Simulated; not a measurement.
Te2+, 50 electrons, occupied as [Kr] 4d10 5s1 5p3 (not the ground configuration).

Method: scalar-relativistic Kohn-Sham, r2SCAN, spin-polarised, spherical densities, finite nucleus; open shells are filled with parallel spins first (spin-orbit coupling, left out, can overturn this in heavy ions); meta-GGA in the generalised Kohn-Sham scheme; Fermi nuclear charge, rms radius 4.7423 fm; computed with a radial shooting solver on a logarithmic mesh with Libxc functionals.

Energy parts (eV):
| part | energy |
|---|---|
| total | -184872.790 |
| kinetic | 193700.817 |
| electron-nucleus | -446181.934 |
| Hartree | 72388.409 |
| exchange-correlation | -4780.082 |

Orbitals (lengths in bohr, moments of r in powers of bohr; r(90%) holds 90 % of the orbital's charge):
[
 {"orbital": "1s up", "occ.": "1", "eigenvalue (eV)": "-31705.35", "<r^2>": "0.001049", "r(90%)": "0.0500", "<1/r>": "55.57", "<r>": "0.02782"},
 {"orbital": "1s down", "occ.": "1", "eigenvalue (eV)": "-31705.12", "<r^2>": "0.001049", "r(90%)": "0.0500", "<1/r>": "55.57", "<r>": "0.02782"},
 {"orbital": "2s up", "occ.": "1", "eigenvalue (eV)": "-4895.904", "<r^2>": "0.01693", "r(90%)": "0.185", "<1/r>": "12.73", "<r>": "0.1198"},
 {"orbital": "2s down", "occ.": "1", "eigenvalue (eV)": "-4895.876", "<r^2>": "0.01693", "r(90%)": "0.185", "<1/r>": "12.73", "<r>": "0.1198"},
 {"orbital": "2p up", "occ.": "3", "eigenvalue (eV)": "-4394.096", "<r^2>": "0.01340", "r(90%)": "0.171", "<1/r>": "12.18", "<r>": "0.1048"},
 {"orbital": "2p down", "occ.": "3", "eigenvalue (eV)": "-4393.969", "<r^2>": "0.01340", "r(90%)": "0.171", "<1/r>": "12.18", "<r>": "0.1048"},
 {"orbital": "3s up", "occ.": "1", "eigenvalue (eV)": "-997.3787", "<r^2>": "0.1181", "r(90%)": "0.472", "<1/r>": "4.560", "<r>": "0.3214"},
 {"orbital": "3s down", "occ.": "1", "eigenvalue (eV)": "-997.2402", "<r^2>": "0.1181", "r(90%)": "0.472", "<1/r>": "4.559", "<r>": "0.3214"},
 {"orbital": "3p up", "occ.": "3", "eigenvalue (eV)": "-833.1495", "<r^2>": "0.1186", "r(90%)": "0.480", "<1/r>": "4.331", "<r>": "0.3198"},
 {"orbital": "3p down", "occ.": "3", "eigenvalue (eV)": "-832.9749", "<r^2>": "0.1186", "r(90%)": "0.480", "<1/r>": "4.330", "<r>": "0.3198"},
 {"orbital": "3d up", "occ.": "5", "eigenvalue (eV)": "-585.2375", "<r^2>": "0.1043", "r(90%)": "0.466", "<1/r>": "4.087", "<r>": "0.2968"},
 {"orbital": "3d down", "occ.": "5", "eigenvalue (eV)": "-585.0632", "<r^2>": "0.1043", "r(90%)": "0.466", "<1/r>": "4.088", "<r>": "0.2967"},
 {"orbital": "4s up", "occ.": "1", "eigenvalue (eV)": "-189.1747", "<r^2>": "0.6620", "r(90%)": "1.10", "<1/r>": "1.815", "<r>": "0.7655"},
 {"orbital": "4s down", "occ.": "1", "eigenvalue (eV)": "-188.7351", "<r^2>": "0.6624", "r(90%)": "1.10", "<1/r>": "1.813", "<r>": "0.7660"},
 {"orbital": "4p up", "occ.": "3", "eigenvalue (eV)": "-138.0159", "<r^2>": "0.7698", "r(90%)": "1.20", "<1/r>": "1.659", "<r>": "0.8217"},
 {"orbital": "4p down", "occ.": "3", "eigenvalue (eV)": "-137.6010", "<r^2>": "0.7668", "r(90%)": "1.20", "<1/r>": "1.659", "<r>": "0.8208"},
 {"orbital": "4d up", "occ.": "5", "eigenvalue (eV)": "-63.2907", "<r^2>": "1.111", "r(90%)": "1.49", "<1/r>": "1.367", "<r>": "0.9722"},
 {"orbital": "4d down", "occ.": "5", "eigenvalue (eV)": "-62.5312", "<r^2>": "1.072", "r(90%)": "1.46", "<1/r>": "1.381", "<r>": "0.9579"},
 {"orbital": "5s up", "occ.": "1", "eigenvalue (eV)": "-35.6602", "<r^2>": "4.364", "r(90%)": "2.84", "<1/r>": "0.6545", "<r>": "1.973"},
 {"orbital": "5s down", "occ.": "0", "eigenvalue (eV)": "-30.0129", "<r^2>": "4.338", "r(90%)": "2.85", "<1/r>": "0.6675", "<r>": "1.961"},
 {"orbital": "5p up", "occ.": "3", "eigenvalue (eV)": "-24.6623", "<r^2>": "5.871", "r(90%)": "3.31", "<1/r>": "0.5589", "<r>": "2.286"},
 {"orbital": "5p down", "occ.": "0", "eigenvalue (eV)": "-19.4339", "<r^2>": "6.471", "r(90%)": "3.51", "<1/r>": "0.5380", "<r>": "2.388"}
]

The highest occupied level is 5p up at -24.662 eV. The configuration is held as typed, so some empty levels lie below it. Spin moment in Bohr magnetons: 4. The electron density at the nucleus is 2.348e+05 e/bohr^3 (large components only).

Run time: the run behind this took 0.13 s (wall time) on one thread (processor not recorded).
